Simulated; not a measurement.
All-electron atom: Dy+ in [Xe] 4f10 6s1 (the NIST ground configuration). Calculated with a radial shooting solver on a logarithmic mesh with Libxc functionals: Dirac Kohn-Sham, exchange-only LDA, spin-unpolarised, spherical densities, finite nucleus; open shells fill j = l - 1/2 first; Fermi nuclear charge, rms radius 5.2218 fm.

Unscreened Slater integrals over Kohn-Sham orbitals (cm^-1). Large and small components are both included.

integral,value
"F0(4f7/2,4f7/2)",235100
"F2(4f7/2,4f7/2)",107580
"F4(4f7/2,4f7/2)",66748
"F6(4f7/2,4f7/2)",47818
"F0(4f7/2,6s1/2)",68556
"G3(4f7/2,6s1/2)",2762.9
"F0(4f7/2,4f5/2)",237540
"F2(4f7/2,4f5/2)",108880
"F4(4f7/2,4f5/2)",67589
"G2(4f7/2,4f5/2)",108620
"G4(4f7/2,4f5/2)",67438
"G6(4f7/2,4f5/2)",48324
"F0(4f7/2,5p3/2)",149150
"F2(4f7/2,5p3/2)",50911
"G2(4f7/2,5p3/2)",28311
"G4(4f7/2,5p3/2)",21260
"F0(6s1/2,6s1/2)",52730
"F0(6s1/2,4f5/2)",68657
"G3(6s1/2,4f5/2)",2635.5
"F0(6s1/2,5p3/2)",65550
"G1(6s1/2,5p3/2)",5565.3
"F0(4f5/2,4f5/2)",240020
"F2(4f5/2,4f5/2)",110230
"F4(4f5/2,4f5/2)",68464
"F0(4f5/2,5p3/2)",149880
"F2(4f5/2,5p3/2)",50541
"G2(4f5/2,5p3/2)",27566
"G4(4f5/2,5p3/2)",20800
"F0(5p3/2,5p3/2)",125000
"F2(5p3/2,5p3/2)",66775

Cost: the run behind this took 0.19 s on one thread (processor not recorded).
